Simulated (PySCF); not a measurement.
H3F3GaN (SMILES N.[F][Ga]([F])[F]), singlet, at a GFN2-xTB geometry (such geometries of metal compounds can be far from the true shape). Base run: HF/6-31G run with PySCF.

Here is a job for PySCF.
```python
from pyscf import gto, scf, solvent

mol = gto.Mole()
mol.atom = '''
    Ga   -0.019173    0.138826    0.174774
    F     1.666844    0.431643    0.454853
    F    -0.847476   -0.929830    1.260467
    F    -0.942532    1.389969   -0.592619
    N     0.161275   -1.167731   -1.470104
    H    -0.390926   -0.822156   -2.254947
    H    -0.172265   -2.097949   -1.217574
    H     1.137110   -1.235427   -1.759048
'''
mol.basis = '6-31g'
mol.charge = 0
mol.spin = 0
mol.verbose = 4
mol.build()

mf = scf.RHF(mol)
mf.kernel()
```

Each row names what was changed in the base input (with any setting that the change needs).

```csv
change,ΔE vs base (kcal/mol),dipole (D),HOMO-LUMO gap (eV)
base,0.000,6.56,17.74
model = ddCOSMO; solvent = water,-18.85,7.03,17.17
model = IEF-PCM; solvent = methanol,…,7.11,16.99
model = IEF-PCM; solvent = water; lebedev_order = 41,-24.43,7.12,16.97
model = C-PCM; solvent = water,…,7.12,…
model = IEF-PCM; solvent = water; lebedev_order = 11,-24.13,7.11,16.99
model = IEF-PCM; solvent = water; vdw_scale = 1.4,…,…,…
model = IEF-PCM; solvent = water; vdw_scale = 1.0,-43.17,7.21,16.66
model = SS(V)PE; solvent = water,-24.06,7.11,17.01
model = IEF-PCM; solvent = water; vdw_scale = 1.1,-31.87,7.17,16.83
model = IEF-PCM; solvent = acetonitrile,-23.89,7.11,16.99
model = IEF-PCM; solvent = water; r_probe = 0.5,-11.57,6.92,17.34
```

### Question
Complete the blanks.

### Answer

- model = IEF-PCM; solvent = methanol, ΔE vs base (kcal/mol): -23.81
- model = C-PCM; solvent = water, ΔE vs base (kcal/mol): -24.50
- model = C-PCM; solvent = water, HOMO-LUMO gap (eV): 16.96
- model = IEF-PCM; solvent = water; vdw_scale = 1.4, ΔE vs base (kcal/mol): -15.63
- model = IEF-PCM; solvent = water; vdw_scale = 1.4, dipole (D): 7.01
- model = IEF-PCM; solvent = water; vdw_scale = 1.4, HOMO-LUMO gap (eV): 17.18

The base is the gas phase, so ΔE is the electrostatic part of solvation at a fixed geometry, without cavity and dispersion terms.
